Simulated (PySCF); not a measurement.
CH₅AlO₂S (SMILES C[S][Al]([OH])[OH]), singlet, geometry from GFN2-xTB (such geometries of metal compounds can be far from the true shape).

Input for PySCF:
```python
from pyscf import gto, scf, dft, solvent

mol = gto.M(
    atom='''
Al    0.167007    0.709818    0.472184
O     1.059395    2.071508    0.273205
H     1.615856    2.781194   -0.006966
O    -0.754910    0.272842    1.763554
H    -1.206508    0.234812    2.593208
S     0.212878   -0.712302   -1.208691
C    -0.867875   -2.088662   -0.662322
H    -1.264226   -1.888978    0.326784
H    -0.273742   -2.997100   -0.652946
H    -1.677144   -2.183553   -1.379554
''',
    basis='6-31g',
    charge=0,
    spin=0,
    verbose=4,
)

mf = dft.RKS(mol)
mf.xc = 'm062x'
mf = mf.PCM()
mf.with_solvent.method = 'C-PCM'
mf.with_solvent.eps = 78.3553
mf.kernel()
```

Problem. What does this run give for the HOMO-LUMO gap, nuclear repulsion energy, total energy, dipole moment, number of basis functions, HOMO energy?

Solution. 
| Quantity | Value |
|---|---|
| HOMO-LUMO gap | 8.60 eV |
| nuclear repulsion energy | 278.4920 Eh |
| total energy | -832.0835 Eh |
| dipole moment | 3.48 D |
| number of basis functions | 63 |
| HOMO energy | -8.04 eV |
